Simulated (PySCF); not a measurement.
PySCF input:

```python
from pyscf import gto, scf, dft

mol = gto.M(
    atom='''
    Li   -0.00000000   -0.00000000   -0.00000000
    F     1.87520030   -0.00004519   -0.02881500
    F    -0.93760611    1.62418276    0.01147264
    F    -0.93759420   -1.62413757    0.01734236
    ''',
    basis='def2-tzvpd',
    charge=-2,
    spin=0,
    verbose=4,
)

mf = dft.RKS(mol, xc='pw6b95').density_fit(auxbasis='def2-universal-jkfit')
mf.grids.level = 3
mf.conv_tol = 1e-9
mf.max_cycle = 100
mf.max_memory = 1500
mf.kernel()
if not mf.converged:
    mf = mf.newton()
    mf.kernel(mf.make_rdm1())
mf.analyze()
```

### Question
What final total energy does it print?

### Answer
-307.59406 Eh (PW6B95/def2-TZVPD).

The highest occupied orbital of this LiF₃²⁻ dianion lies above zero (+0.068 Eh), so with this functional its outermost electrons are confined by the finite basis. The structure need not be the lowest isomer of its formula.
